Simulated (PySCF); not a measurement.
H4GaN, singlet, at a GFN2-xTB geometry (such geometries of metal compounds can be far from the true shape); CASSCF(6,8)/def2-SVP in PySCF.

This input is right and runs as meant.

PySCF was given this input:
```python
from pyscf import gto, scf, mcscf
import numpy

mol = gto.Mole()
mol.atom = '''
    Ga    0.00459630   -0.16803886   -0.33895566
    H    -1.25603666   -0.09466717   -1.23301151
    H     1.28352607   -0.91033433   -0.79420375
    N    -0.01728588    0.63196463    1.27475266
    H    -0.79714073    1.14339105    1.67228011
    H     0.74816715    0.64706274    1.93929186
'''
mol.basis = 'def2-svp'
mol.verbose = 4
mol.build()

mf = scf.RHF(mol)
mf.kernel()
mc = mcscf.CASSCF(mf, 8, 6)
mc.fix_spin_(ss=0.0)
mc.kernel()
occ = numpy.linalg.eigvalsh(mc.fcisolver.make_rdm1(mc.ci, mc.ncas, mc.nelecas))[::-1]
ss = mc.fcisolver.spin_square(mc.ci, mc.ncas, mc.nelecas)[0]
print('natural occupations', occ.round(4), ' <S^2>', round(ss, 4))
```

It converges to -1979.79784 Eh.

Edit:
```diff
 mf.kernel()
-mc = mcscf.CASSCF(mf, 8, 6)
+mc = mcscf.CASSCF(mf, 67, 6)
 mc.fix_spin_(ss=0.0)
```

### Question
What does the program do after this edit?

### Answer
The active space reaches past the basis. The run stops with an error: `AssertionError`.

Edit:
```diff
 mc.fix_spin_(ss=0.0)
+mc.max_cycle_macro = 1
 mc.kernel()
```

### Question
What happens when this is run?

### Answer
max_cycle_macro is too small. The run doesn't converge: `1-step CASSCF not converged,   1 macro ( 21 JK   4 micro) steps`.
